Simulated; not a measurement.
Species: the radium ion Ra67+. Configuration: [Ar] 3d3. All-electron calculation, scalar-relativistic Kohn-Sham, SCAN, spin-unpolarised, spherical densities, finite nucleus; meta-GGA in the generalised Kohn-Sham scheme; Fermi nuclear charge, rms radius 5.7211 fm. Program: a radial shooting solver on a logarithmic mesh with Libxc functionals.

Radial electron density D(r) = 4 pi r^2 rho(r):

r (bohr)  D(r) (e/bohr)
0.001088          19.56
0.001208          22.48
0.001351          26.03
0.001499          29.74
0.001663          33.88
0.00186           38.85
0.002064          43.94
0.002309          49.94
0.002562          55.99
0.002865          62.97
0.003179          69.83
0.003556          77.52
0.003946          84.81
0.004378          92.10
0.004897          99.74
0.005434          106.4
0.006078          112.8
0.006744          117.8
0.007543          121.8
0.00837           124.2
0.009362          125.0
0.01039           124.2
0.01153           122.1
0.01289           118.7
0.01431           115.2
0.016             111.7
0.01775           109.6
0.01986           109.6
0.02204           112.3
0.02465           118.3
0.02735           126.7
0.03035           136.6
0.03394           147.4
0.03766           155.4
0.04212           159.4
0.04674           157.2
0.05228           147.9
0.05801           133.8
0.06489           115.6
0.072             99.30
0.07989           87.14
0.08936           81.04
0.09915           81.89
0.1109            87.06
0.1231            91.65
0.1376            91.69
0.1527            84.75
0.1708            70.16
0.1895            52.82
0.2103            35.46
0.2352            20.09
0.261             10.30
0.292             4.248
0.324             1.578
0.3624           0.4450
0.4021           0.1121
0.4497          0.01993
0.499          0.003129

D(r) has 3 maxima, at r = 0.00936, 0.0428, 0.130 bohr, and minima at 0.0188, 0.0923 bohr, inside which lie 1.87, 10.80 electrons.

The run behind this needed 0.13 s on one thread (processor not recorded).
